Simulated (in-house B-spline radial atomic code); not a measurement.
Checks on a self-consistent run for Bk⁵⁺, [Xe] 4f14 (5d3/2)3 (5d5/2)6 (5f5/2)6 6s2 6p6 (8g9/2)1. Computed with a radial B-spline atomic code at the basis-set limit: Dirac-Hartree-Fock, average of the jj configuration, Fermi nucleus of rms radius 5.81532 fm.

```csv
orbital,q,ε (Eh),<1/r>,<r²>,small-component weight
1s1/2,2,-4874.55636,135.014,0.000224827,0.1442
2s1/2,2,-939.16755,34.568,0.00327964,0.034374
2p1/2,2,-906.49604,34.5197,0.00223577,0.034545
2p3/2,4,-722.71061,24.2245,0.0033917,0.028551
3s1/2,2,-246.81158,12.5073,0.021231,0.011908
3p1/2,2,-231.93536,12.4082,0.018995,0.011865
3p3/2,4,-188.56696,9.68882,0.0250148,0.010119
3d3/2,4,-165.45327,9.5695,0.0187027,0.0099698
3d5/2,6,-156.95386,9.05351,0.0202794,0.0095486
4s1/2,2,-68.95162,5.35526,0.0972808,0.004389
4p1/2,2,-62.07736,5.24522,0.0964802,0.00429
4p3/2,4,-50.33364,4.34053,0.121788,0.0036626
4d3/2,4,-39.44995,4.15376,0.120005,0.0034276
4d5/2,6,-37.32373,3.9768,0.127496,0.0032773
4f5/2,6,-23.02942,3.72215,0.117299,0.0029204
4f7/2,8,-22.38460,3.64663,0.121588,0.0028441
5s1/2,2,-18.64807,2.39655,0.406116,0.0014558
5p1/2,2,-15.77571,2.28536,0.436593,0.0013584
5p3/2,4,-12.77333,1.95874,0.543891,0.0011438
5d3/2,3,-8.65315,1.74159,0.666648,0.00093927
5d5/2,6,-7.88896,1.67846,0.703429,0.00089157
5f5/2,6,-3.33968,1.26527,1.20958,0.00053642
6s1/2,2,-5.14960,1.05819,1.79835,0.00039837
6p1/2,2,-4.15898,0.981418,2.07327,0.00035436
6p3/2,4,-3.47024,0.839782,2.64826,0.0002754
8g9/2,1,-0.28793,0.102209,218.056,9.1295e-06
```

Electron-electron repulsion V_ee = 11116.7313 hartree.

Problem. What total energy follows from the eigenvalues?

Solution. The eigenvalues count the repulsion twice, so E = Σqε - V_ee = -21055.026 - 11116.731 = -32171.758 hartree; the run printed -32171.758.

Problem. Does the Dirac virial theorem hold?

Solution. For a point nucleus E = -2c²Σq·w, with w the small-component weight. Here Σq·w = 0.85549 and c = 137.0360, so the ratio E/(-2c²Σq·w) is 1.001289; the finite nucleus accounts for the departure from 1.

Problem. What diamagnetic shielding (Lamb formula) and susceptibility (Langevin formula) do the radii give?

Solution. σ = (α²/3)Σq<1/r> = 864.459/(3·137.036²) = 15345 ppm, and χ = -0.79199×10⁻⁶·Σq<r²> = -204.3×10⁻⁶ cm³/mol with Σq<r²> = 257.93 bohr². Both are non-relativistic formulas without the paramagnetism of open shells; for so heavy an element the full relativistic shielding is larger by tens of per cent and can be twice as large.

The calculation behind this took 2.1 s on one thread (processor not recorded).
